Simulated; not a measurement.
Results of a calculation; reference values are marked as such.
Ra VII, configuration [Hg] 6p2.

Code: a radial shooting solver on a logarithmic mesh with Libxc functionals. Model: scalar-relativistic Kohn-Sham, BLYP, spin-polarised, spherical densities, finite nucleus; open shells are filled with parallel spins first (spin-orbit coupling, left out, can overturn this in heavy ions); Fermi nuclear charge, rms radius 5.7211 fm.

Energy parts (Ry):
total: -49912.4636
kinetic: 57644.1359
electron-nucleus: -125082.2018
Hartree: 18396.0082
exchange-correlation: -870.4059

Orbitals (lengths in bohr, moments of r in powers of bohr):
orbital,occ.,eigenvalue (Ry),<1/r>
1s up,1,-7658.266,113.5
1s down,1,-7658.260,113.5
2s up,1,-1411.580,26.72
2s down,1,-1411.577,26.72
2p up,3,-1190.860,22.83
2p down,3,-1190.855,22.83
3s up,1,-353.7985,9.882
3s down,1,-353.7948,9.882
3p up,3,-291.7573,8.774
3p down,3,-291.7531,8.774
3d up,5,-234.0424,8.181
3d down,5,-234.0384,8.181
4s up,1,-90.42044,4.294
4s down,1,-90.41411,4.294
4p up,3,-70.10803,3.816
4p down,3,-70.10138,3.816
4d up,5,-48.36244,3.444
4d down,5,-48.35513,3.444
4f up,7,-24.85814,3.088
4f down,7,-24.85030,3.088
5s up,1,-22.58305,1.895
5s down,1,-22.56598,1.895
5p up,3,-16.49463,1.639
5p down,3,-16.47694,1.639
5d up,5,-9.80822,1.334
5d down,5,-9.77735,1.339
6s up,1,-7.01379,0.8291
6s down,1,-6.89046,0.8347
6p up,2,-5.42471,0.7016
6p down,0,-5.28916,0.7006

The highest occupied level is 6p up at -73.807 eV. The electron density at the nucleus is 4.851e+06 e/bohr^3 (large components only).

The calculation behind this needed 0.32 s of wall time on one thread (processor not recorded).
